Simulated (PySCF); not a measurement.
Predicted microwave data (PBE0/pcSseg-1 in PySCF (dipole) on a GFN2-xTB geometry, gas phase) for one isomer of C8H13FO:

- Rotational constants: A = 2782, B = 642.9, C = 582.3 MHz
- Dipole components: |μa| = 0.09 D, |μb| = 1.43 D, |μc| = 0.62 D
- Inertial defect: -99.85 u·Å²
- κ: -0.94

Question: Which structure is it? (One computed conformer of each.)
A. `[CH3:1][CH2:2][O:3][CH2:4][C:5]1=[CH:6][C@@:7]([CH3:8])([F:9])[CH2:10]1` with C1–C2–O3–C4 -179°, C2–O3–C4–C5 68°, O3–C4–C5–C6 -126°
B. `[CH3:1][CH2:2]/[C:3](=[CH:4]/[C:5]([CH3:6])=[O:7])[CH2:8][CH2:9][F:10]` with C1–C2–C3–C4 -99°, C3–C4–C5–C6 -171°, C2–C3–C8–C9 96°, C3–C8–C9–F10 -65°
C. `[CH3:1][CH2:2][C@@H:3]1[CH2:4][C@@H:5]([C:6](=[O:7])[F:8])[C@H:9]1[CH3:10]` with C1–C2–C3–C4 -70°, C4–C5–C6–O7 7°, C2–C3–C4–C5 -131°, C3–C4–C5–C6 -103°, C4–C5–C9–C10 -132°, C2–C3–C9–C5 132°
D. `[CH3:1][CH2:2]/[C:3]([CH3:4])=[C:5](\[CH2:6][CH3:7])[C:8](=[O:9])[F:10]` with C1–C2–C3–C4 -80°, C3–C5–C6–C7 93°, C3–C5–C8–O9 3°
E. `[CH3:1][CH2:2]/[CH:3]=[C:4](\[C:5](=[O:6])[F:7])[CH:8]([CH3:9])[CH3:10]` with C1–C2–C3–C4 178°, C3–C4–C5–O6 0°, C3–C4–C8–C9 25°

Answer: A. It is CCOCC1=C[C@@](C)(F)C1, a near-prolate asymmetric top, point group C1. The candidates at the same level (rigid rotor, commonest isotopes):

```csv
SMILES,A (MHz),B (MHz),C (MHz),μa (D),μb (D),μc (D),Δ (u·Å²),point group,rotor
CC/C(C)=C(\CC)C(=O)F,1685,1014,716.5,3.75,1.76,0.25,-92.72,C1,asymmetric top
CC[C@@H]1C[C@@H](C(=O)F)[C@H]1C,2615,766.8,678.2,2.68,1.21,1.60,-107.11,C1,near-prolate asymmetric top
CCOCC1=C[C@@](C)(F)C1,2782,642.9,582.3,0.09,1.43,0.62,-99.85,C1,near-prolate asymmetric top
CC/C(=C/C(C)=O)CCF,1514,922.2,651.6,0.12,2.44,0.18,-106.28,C1,asymmetric top
CC/C=C(\C(=O)F)C(C)C,1509,998.9,666.9,0.58,3.35,0.06,-83.15,C1,asymmetric top
```

`CC[C@@H]1C[C@@H](C(=O)F)[C@H]1C` has B 19 % too high; `CC/C(=C/C(C)=O)CCF` has A 46 % too low; `CC/C=C(\C(=O)F)C(C)C` has B 55 % too high; `CC/C(C)=C(\CC)C(=O)F` has B 58 % too high. No structure here is proved a minimum.

Time and hardware: 5 timed runs behind this (PBE0/pcSseg-1 NMR shielding; inputs of 23 atoms) took 62 s to 3.2 min of wall time each (median 2.4 min), on one thread of Arm Neoverse V2 or Intel Xeon at 2.5 GHz (where recorded). Some hosts were shared with other jobs, which can slow a run.
